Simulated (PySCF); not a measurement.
chloro(silyl)silane (ClH5Si2), SMILES [SiH3][SiH2]Cl. Heavy atoms are numbered as in [SiH3:1][SiH2:2][Cl:3]. Hydrogens are named by the atom that carries them.

Geometry: B3LYP-D3(BJ)/def2-SVP.

Level of theory: CAM-B3LYP/def2-TZVPD (PySCF).

Mulliken values depend strongly on the basis, most of all with diffuse functions as here. ESP charges are fitted to the potential on shells at 1.4 to 2.0 van der Waals radii. Atomic charges (e), one atom of each kind:

```json
[
 {"atom": "Si1 (SiH3)", "IAO": "0.34", "Mulliken": "0.23", "ESP fit": "0.15", "meta-Löwdin": "0.25"},
 {"atom": "Si2 (SiH2)", "IAO": "0.56", "Mulliken": "0.41", "ESP fit": "0.15", "meta-Löwdin": "[?]"},
 {"atom": "Cl3", "IAO": "-0.34", "Mulliken": "-0.28", "ESP fit": "-0.16", "meta-Löwdin": "[?]"},
 {"atom": "H on Si1", "IAO": "-0.11", "Mulliken": "-0.08", "ESP fit": "-0.04", "meta-Löwdin": "[?]"},
 {"atom": "H on Si2", "IAO": "-0.12", "Mulliken": "-0.08", "ESP fit": "-0.01", "meta-Löwdin": "-0.09"}
]
```

Q: Fill in the missing entries. (The exact figures need the calculation; the answer reports its results.)

A: 
- Si2 (SiH2), meta-Löwdin: 0.48
- Cl3, meta-Löwdin: -0.32
- H on Si1, meta-Löwdin: -0.08
